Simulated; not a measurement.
Reactions of `C[O][AlH][SiH2][SiH3]`.

Program: an electronic-structure code. Geometries: PBE0-D4/def2-TZVP. ΔE: electronic, gas phase. CCSD(T)/CBS is the MP2 limit (def2-TZVPP, def2-QZVPP) plus CCSD(T) − MP2 in def2-TZVPP, frozen cores. This one scheme is used for every species, atoms too. Functionals use def2-TZVPP. No spin–orbit coupling; open shells (•) take unrestricted orbitals. Spin–orbit coupling would lower the free atoms: a little for Al, C, O, Si. Bonds to Br are less sure, by a few kJ/mol each and by 10 to 20 or more in all where they break to atoms, as the def2 sets lack core-valence functions. Scalar relativity is left out up to krypton. One conformer a species, not always the lowest.

| reaction | CCSD(T)/CBS(def2) (kJ/mol) |
| --- | --- |
| `C[O][AlH][SiH2][SiH3]` + `[NH2][AlH2]` → `[AlH2][NH][SiH2][SiH3]` + `C[O][AlH2]` | ? |
| `C[O][AlH][SiH2][SiH3]` + H₂S → `C[O][AlH][SiH2]S` + SiH₄ | ? |
| `C[O][AlH][SiH2][SiH3]` + H₂S → `C[O][AlH][SH]` + `[SiH3][SiH3]` | -102 |
| `C[O][AlH][SiH2][SiH3]` + H₂ → `[AlH2][SiH2][SiH3]` + CH₃OH | 124 |
| `C[O][AlH][SiH2][SiH3]` + HBr → `C[O][AlH][Br]` + `[SiH3][SiH3]` | -158 |
| `C[O][AlH][SiH2][SiH3]` + HBr → `[SiH3][SiH2]Br` + `C[O][AlH2]` | -75 |
| `C[O][AlH][SiH2][SiH3]` → `[AlH2][SiH2][SiH3]` + `C=O` | 249 |
| `C[O][AlH][SiH2][SiH3]` + `OBO` → `OBO[SiH2][SiH3]` + `C[O][AlH2]` | ? |
| `C[O][AlH][SiH2][SiH3]` + NH₃ → `C[O][AlH][NH2]` + `[SiH3][SiH3]` | -77 |
| `C[O][AlH][SiH2][SiH3]` → Al• + C• + 9 H• + O• + 2 Si• | 4494 |

**Question.** Fill in the missing values. (Estimate.)

**Answer.** The program gave: `C[O][AlH][SiH2][SiH3]` + `[NH2][AlH2]` → `[AlH2][NH][SiH2][SiH3]` + `C[O][AlH2]`: -29.7 kJ/mol; `C[O][AlH][SiH2][SiH3]` + H₂S → `C[O][AlH][SiH2]S` + SiH₄: -45.4 kJ/mol; `C[O][AlH][SiH2][SiH3]` + `OBO` → `OBO[SiH2][SiH3]` + `C[O][AlH2]`: -62.3 kJ/mol.

Largest T1 diagnostic: 0.018, for Al•.

Wall times of runs on species here (2 to 14 atoms): PBE0-D4/def2-TZVPP single point (20 runs), 0.05 to 5.5 s each on 2 to 4 threads; PBE0-D4/def2-TZVP relaxation (20 runs), 0.15 s to 3.4 min each on 2 to 4 threads; CCSD(T)/def2-QZVPP single point (10 runs), 0.15 to 87 s each on 2 threads, plus one NVIDIA H100 GPU for 2 of the runs; PBE0-D4/def2-TZVP vibrational analysis (16 runs), 0.15 s to 3.9 min each on 2 to 4 threads. They ran on various AMD EPYC, Arm Neoverse and Intel Xeon processors (where recorded). Some hosts and some GPUs were shared with other jobs. The program was a development build.
